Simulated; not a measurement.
Nudged elastic band run: CH3OSe, charge +1

input.yaml

```yaml
crystal:
  periodic: [false, false, false]
  atoms:
    - { symbol: O, position_ang: [-0.839167, -0.743096, -0.514912] }
    - { symbol: C, position_ang: [0.296766, -0.170908, -0.545251] }
    - { symbol: Se, position_ang: [1.091829, 0.948269, 0.638876] }
    - { symbol: H, position_ang: [-1.403911, -0.574521, 0.260231] }
    - { symbol: H, position_ang: [0.881698, -0.404107, -1.446782] }
    - { symbol: H, position_ang: [-0.027205, 0.944363, 1.607828] }
total_charge: 1
basis:
  gaussian: { orbitals: def2-SVPD }
hamiltonian:
  xc: pbe0
neb:
  order_check: false
  images: 7
  f_tol: 0.05
  max_iterations: 60
  initial_path: idpp
  final_atoms:
    - { symbol: O, position_ang: [-0.93935577, -0.48928483, -0.00180225] }
    - { symbol: C, position_ang: [0.22106174, -0.10461008, -0.36823287] }
    - { symbol: Se, position_ang: [1.23701815, 1.01218924, 0.61946293] }
    - { symbol: H, position_ang: [-1.38802466, -1.09194277, -0.62159456] }
    - { symbol: H, position_ang: [0.6420049, -0.45483673, -1.32274518] }
    - { symbol: H, position_ang: [0.22730564, 1.12848517, 1.69490194] }
```

Launched with:

```bash
$ dft run input.yaml --threads 2 --pin off --max-ram 3072MiB --backend cpu --events-out ev --progress --plain --runs-dir out
```

Output, in part (warnings, iteration lines, the closing report on the highest movable image, with atoms numbered from 0; the dipole of an ion depends on the origin):

```
NEB end point (image 0): max|allowed force component| = 8.559e-3 eV/Å (the criterion of neb.relax_end_points is 1.000e-2)
NEB end point (image 8): max|allowed force component| = 1.201e-3 eV/Å (the criterion of neb.relax_end_points is 1.000e-2)
NEB iter   1: max|band force component| = 1.466e0 eV/Å  barrier→ = 0.9149 eV  barrier← = 1.0199 eV  Δτ_max = 0.0866 Å  (235 SCF iters)
NEB iter   2: max|band force component| = 6.035e-1 eV/Å  barrier→ = 0.8401 eV  barrier← = 0.9451 eV  Δτ_max = 0.0498 Å  (184 SCF iters)
NEB iter   3: max|band force component| = 4.577e-1 eV/Å  barrier→ = 0.8388 eV  barrier← = 0.9438 eV  CI = image 4  Δτ_max = 0.0897 Å  (186 SCF iters)
NEB iter   4: max|band force component| = 8.083e-1 eV/Å  barrier→ = 0.8925 eV  barrier← = 0.9975 eV  CI = image 4  Δτ_max = 0.0456 Å  (191 SCF iters)
NEB iter   5: max|band force component| = 3.850e-1 eV/Å  barrier→ = 0.8454 eV  barrier← = 0.9504 eV  CI = image 4  Δτ_max = 0.0364 Å  (178 SCF iters)
NEB iter   6: max|band force component| = 1.292e-1 eV/Å  barrier→ = 0.8337 eV  barrier← = 0.9387 eV  CI = image 4  Δτ_max = 0.0051 Å  (182 SCF iters)
NEB iter   7: max|band force component| = 7.907e-2 eV/Å  barrier→ = 0.8335 eV  barrier← = 0.9385 eV  CI = image 4  Δτ_max = 0.0057 Å  (176 SCF iters)
NEB iter   8: max|band force component| = 1.714e-2 eV/Å  barrier→ = 0.8335 eV  barrier← = 0.9385 eV  CI = image 4  Δτ_max = 0.0000 Å  (363 SCF iters)
Total energy: -68451.93154196 eV, -2515.5620857814 hartree
Atom 0 at    -0.852139    -0.575921    -0.221152 Å, force    -0.005786    -0.006717     0.004987 eV/Å
Atom 1 at     0.284793    -0.140722    -0.484073 Å, force     0.004284     0.005028    -0.000372 eV/Å
Atom 2 at     1.279402     0.987328     0.540222 Å, force     0.002785    -0.001053    -0.004330 eV/Å
Atom 3 at    -1.731259    -0.907517    -0.014549 Å, force    -0.001374     0.002272    -0.001336 eV/Å
Atom 4 at     0.753404    -0.461117    -1.430411 Å, force     0.002542     0.001771     0.000930 eV/Å
Atom 5 at     0.265809     1.097948     1.609953 Å, force    -0.002451    -0.001302     0.000121 eV/Å
Dipole moment:    -0.721968    -0.454035    -0.133506 e Å
```

It converged. A vibrational analysis at the climbing image gives 2 clearly imaginary modes (1095i, 656i cm⁻¹): a point of higher order, so a lower path passes nearby.

Final band (atoms are numbered from 1 in the order of the input):

```json
{"image": "0", "path coordinate (Å)": "0.00", "energy (eV)": "0.00", "angle H4–O1–C2 (°)": "117"}
{"image": "1", "path coordinate (Å)": "0.21", "energy (eV)": "0.04", "angle H4–O1–C2 (°)": "122"}
{"image": "2", "path coordinate (Å)": "0.43", "energy (eV)": "0.20", "angle H4–O1–C2 (°)": "134"}
{"image": "3", "path coordinate (Å)": "0.64", "energy (eV)": "0.58", "angle H4–O1–C2 (°)": "154"}
{"image": "4", "path coordinate (Å)": "0.85", "energy (eV)": "0.83", "angle H4–O1–C2 (°)": "180"}
{"image": "5", "path coordinate (Å)": "1.06", "energy (eV)": "0.59", "angle H4–O1–C2 (°)": "156"}
{"image": "6", "path coordinate (Å)": "1.26", "energy (eV)": "0.19", "angle H4–O1–C2 (°)": "136"}
{"image": "7", "path coordinate (Å)": "1.46", "energy (eV)": "-0.04", "angle H4–O1–C2 (°)": "122"}
{"image": "8", "path coordinate (Å)": "1.67", "energy (eV)": "-0.11", "angle H4–O1–C2 (°)": "115"}
```

Time of the run: 110 s on 2 threads of AMD EPYC 7B13 (Zen 3), on a shared host, peak memory 0.26 GiB.
